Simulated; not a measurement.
System: CH₇BN₂O (charge 0, singlet). 
Coordinates optimised at B3LYP-D3(BJ)/def2-TZVP:
SMILES: O(C)B(N)N
```xyz
12

C      1.9003     0.2423    -0.1613
O      0.7962    -0.4281     0.4031
B     -0.5029    -0.0908     0.0664
N     -0.7934     0.9468    -0.8639
N     -1.5283    -0.8389     0.7021
H      1.9302     0.1280    -1.2507
H      2.8078    -0.1957     0.2537
H      1.8924     1.3111     0.0807
H     -1.7289     1.2048    -1.1198
H     -0.0889     1.4901    -1.3266
H     -1.3079    -1.5679     1.3561
H     -2.5095    -0.6994     0.5502
```

Dipole moments at this geometry, in debye (magnitudes).

| level | program | dipole (D) |
|---|---|---|
| SVWN5/def2-TZVPD | unnamed code | 1.45 |
| PBE/def2-TZVPD | unnamed code | 1.41 |
| revPBE/def2-TZVPD | unnamed code | 1.40 |
| r2SCAN/def2-TZVPD | unnamed code | 1.44 |
| B3LYP/def2-TZVPD | unnamed code | 1.46 |
| BHLYP/def2-TZVPD | unnamed code | 1.52 |
| r2SCANh/def2-TZVPD | unnamed code | 1.46 |
| r2SCAN0/def2-TZVPD | unnamed code | 1.48 |
| HSE06/def2-TZVPD | unnamed code | 1.46 |
| CAM-B3LYP/def2-TZVPD | unnamed code | 1.50 |
| LC-wPBE/def2-TZVPD | unnamed code | 1.51 |
| wB97X-V/def2-TZVPD | unnamed code | 1.48 |
| CCSD(T)/aug-cc-pVDZ | unnamed code | 1.46 |
